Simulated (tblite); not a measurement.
Species: C6H7BrNPS.
Numbering: `[CH3:1][S:2][c:3]1[c:4]([Br:5])[n:6][cH:7][p:8][c:9]1[CH3:10]` (hydrogens: H11, H12, H13 on C1; H14 on C7; H15, H16, H17 on C10)

Computed with GFN2-xTB (tblite), gas phase: L-BFGS steps from a force-field or distance-geometry start until the largest atomic force falls under 0.01 eV/Å.

Step 45: E = -793.3371 eV
```
atom  x, y, z in Å  |  force x, y, z in eV/Å
C1     -2.5556    0.1220   -0.0208    0.003  -0.009   0.003
S2     -1.3446    0.7731    1.1696    0.020   0.004  -0.013
C3      0.0972   -0.1048    0.5658    0.003   0.002  -0.001
C4      0.3081   -1.4289    0.9518    0.020   0.005   0.015
Br5    -0.9391   -2.2990    2.0978   -0.006  -0.001   0.013
N6      1.3158   -2.1860    0.6020   -0.015  -0.015  -0.033
C7      2.2761   -1.7644   -0.1817    0.008   0.020   0.014
P8      2.4473   -0.1885   -0.8999   -0.024   0.019  -0.025
C9      0.9889    0.5577   -0.2620    0.022   0.021   0.034
C10     0.7362    1.9804   -0.6572    0.019  -0.006  -0.013
H11    -2.6363   -0.9549    0.0876   -0.025  -0.008  -0.002
H12    -2.2495    0.3894   -1.0283   -0.027  -0.006  -0.005
H13    -3.5006    0.5940    0.2258    0.004  -0.005  -0.010
H14     3.0478   -2.4999   -0.3863   -0.013  -0.011   0.020
H15    -0.1999    2.0613   -1.2102    0.012   0.012   0.023
H16     0.6533    2.6193    0.2219   -0.004  -0.048  -0.008
H17     1.5481    2.3411   -1.2858    0.002   0.028  -0.011
```

Step 46: E = -793.3375 eV
```
atom  x, y, z in Å  |  force x, y, z in eV/Å
C1     -2.5577    0.1164   -0.0186   -0.001  -0.008   0.003
S2     -1.3449    0.7777    1.1647    0.009  -0.003  -0.017
C3      0.0951   -0.1022    0.5615    0.021  -0.012   0.008
C4      0.3053   -1.4264    0.9475   -0.004  -0.015   0.031
Br5    -0.9415   -2.2968    2.0971    0.006   0.015  -0.002
N6      1.3115   -2.1854    0.5982   -0.018  -0.007  -0.023
C7      2.2740   -1.7642   -0.1828    0.005   0.019   0.019
P8      2.4494   -0.1885   -0.8983   -0.030   0.044  -0.033
C9      0.9899    0.5592   -0.2638    0.026   0.020   0.031
C10     0.7408    1.9830   -0.6567    0.019   0.002  -0.014
H11    -2.6379   -0.9600    0.0975   -0.021   0.000  -0.003
H12    -2.2525    0.3772   -1.0283   -0.034  -0.008   0.001
H13    -3.5030    0.5891    0.2263    0.009  -0.005  -0.014
H14     3.0462   -2.4991   -0.3845    0.000  -0.030   0.012
H15    -0.1953    2.0688   -1.2089    0.009   0.005   0.021
H16     0.6601    2.6202    0.2237   -0.003  -0.045  -0.005
H17     1.5535    2.3429   -1.2845    0.006   0.029  -0.015
```

Step 47: E = -793.3380 eV
```
atom  x, y, z in Å  |  force x, y, z in eV/Å
C1     -2.5604    0.1096   -0.0161   -0.006  -0.005   0.002
S2     -1.3453    0.7828    1.1586   -0.005  -0.010  -0.021
C3      0.0930   -0.0993    0.5568    0.039  -0.021   0.022
C4      0.3022   -1.4236    0.9432   -0.027  -0.032   0.036
Br5    -0.9438   -2.2943    2.0966    0.016   0.030  -0.018
N6      1.3064   -2.1847    0.5935   -0.013   0.004  -0.006
C7      2.2719   -1.7636   -0.1838    0.002   0.014   0.017
P8      2.4509   -0.1880   -0.8976   -0.026   0.054  -0.033
C9      0.9913    0.5613   -0.2654    0.023   0.012   0.017
C10     0.7467    1.9859   -0.6564    0.014   0.012  -0.010
H11    -2.6407   -0.9660    0.1086   -0.014   0.008  -0.003
H12    -2.2568    0.3629   -1.0284   -0.038  -0.012   0.006
H13    -3.5058    0.5834    0.2266    0.012  -0.002  -0.015
H14     3.0444   -2.4985   -0.3820    0.008  -0.042   0.003
H15    -0.1894    2.0782   -1.2070    0.002  -0.005   0.015
H16     0.6682    2.6203    0.2259    0.000  -0.030   0.006
H17     1.5601    2.3455   -1.2832    0.011   0.026  -0.017
```

Question: Estimate the geometry and energy of step 48. (The exact step hangs on the optimiser's Hessian estimate; all steps are aligned on step 47, rigid shifts and turns removed.)

Answer: E = -793.3385 eV, largest force 0.060 eV/Å
```
atom  x, y, z in Å  |  force x, y, z in eV/Å
C1     -2.5635    0.1024   -0.0135   -0.010  -0.003  -0.002
S2     -1.3460    0.7875    1.1520   -0.016  -0.016  -0.022
C3      0.0913   -0.0967    0.5525    0.047  -0.019   0.032
C4      0.2988   -1.4212    0.9395   -0.034  -0.035   0.026
Br5    -0.9457   -2.2915    2.0960    0.018   0.038  -0.025
N6      1.3014   -2.1837    0.5888    0.000   0.013   0.012
C7      2.2700   -1.7625   -0.1846    0.000   0.005   0.008
P8      2.4515   -0.1869   -0.8983   -0.011   0.039  -0.024
C9      0.9930    0.5636   -0.2667    0.015   0.002  -0.001
C10     0.7534    1.9892   -0.6562    0.006   0.018  -0.002
H11    -2.6444   -0.9722    0.1200   -0.006   0.012  -0.002
H12    -2.2624    0.3479   -1.0284   -0.036  -0.014   0.005
H13    -3.5088    0.5775    0.2265    0.009   0.003  -0.010
H14     3.0426   -2.4982   -0.3791    0.007  -0.038  -0.006
H15    -0.1828    2.0885   -1.2048   -0.005  -0.016   0.005
H16     0.6770    2.6199    0.2282    0.005  -0.009   0.020
H17     1.5678    2.3485   -1.2820    0.011   0.019  -0.014
```

The energy changes by -0.0005 eV. The first-order estimate −F·Δx gives -0.0007 eV and the mean of the old and new forces, exact on a quadratic surface, -0.0005 eV. The step makes an angle of 82° with the force vector and moves no atom by more than 0.016 Å.

What follows is the cost of the whole relaxation. Hardware: one thread, Arm Neoverse V2 (aarch64) (shared host). Cost: 0.62 s wall.
